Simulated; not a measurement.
The numbers below are computed, except where a source is named.
Cm, 96 electrons, occupied as [Rn] 5f7 6d1 7s2. Code: a radial shooting solver on a logarithmic mesh with Libxc functionals. Model: Dirac Kohn-Sham, LDA (Slater exchange, Perdew-Wang correlation), spin-unpolarised, spherical densities, finite nucleus; open shells fill j = l - 1/2 first; Fermi nuclear charge, rms radius 5.8153 fm.

Normalised radial functions P(r) = r R(r) (large component), r in bohr:

r,6p1/2,6p3/2,5f7/2
0.001371,0.0186,0.0025,0.0000
0.001888,0.0249,0.0044,0.0000
0.0026,0.0339,0.0078,0.0000
0.003581,0.0464,0.0135,0.0000
0.004931,0.0637,0.0230,0.0000
0.006791,0.0870,0.0382,0.0000
0.009352,0.1167,0.0609,0.0001
0.01288,0.1501,0.0922,0.0004
0.01774,0.1788,0.1290,0.0011
0.02442,0.1845,0.1597,0.0035
0.03363,0.1400,0.1601,0.0101
0.04632,0.0235,0.0982,0.0273
0.06379,-0.1433,-0.0379,0.0675
0.08714,-0.2541,-0.1859,0.1455
0.12,-0.1639,-0.2107,0.2750
0.1653,0.1445,-0.0007,0.4236
0.2276,0.3581,0.2785,0.4865
0.3134,0.1033,0.2310,0.3227
0.4316,-0.4095,-0.2076,-0.1047
0.5944,-0.4392,-0.4654,-0.6189
0.8186,0.2262,-0.0672,-0.9282
1.127,0.8728,0.6079,-0.9032
1.552,0.9098,0.8895,-0.6625
2.138,0.5288,0.6715,-0.3900
2.944,0.1839,0.3121,-0.1897
4.054,0.0362,0.0886,-0.0761
5.583,0.0035,0.0138,-0.0238
7.689,0.0001,0.0010,-0.0052
10.59,0.0000,0.0000,-0.0007

6p1/2: eigenvalue -34.880 eV, 4 radial nodes at r = 0.0486, 0.144, 0.334, 0.748 bohr, <r> = 1.50 bohr, 90 % of the charge inside 2.17 bohr. 6p3/2: eigenvalue -23.004 eV, 4 radial nodes at r = 0.0591, 0.165, 0.377, 0.845 bohr, <r> = 1.76 bohr, 90 % of the charge inside 2.56 bohr. 5f7/2: eigenvalue -5.667 eV, 1 radial node at r = 0.404 bohr, <r> = 1.27 bohr, 90 % of the charge inside 2.05 bohr.

The calculation behind this took 0.28 s of wall time on one thread (processor not recorded).
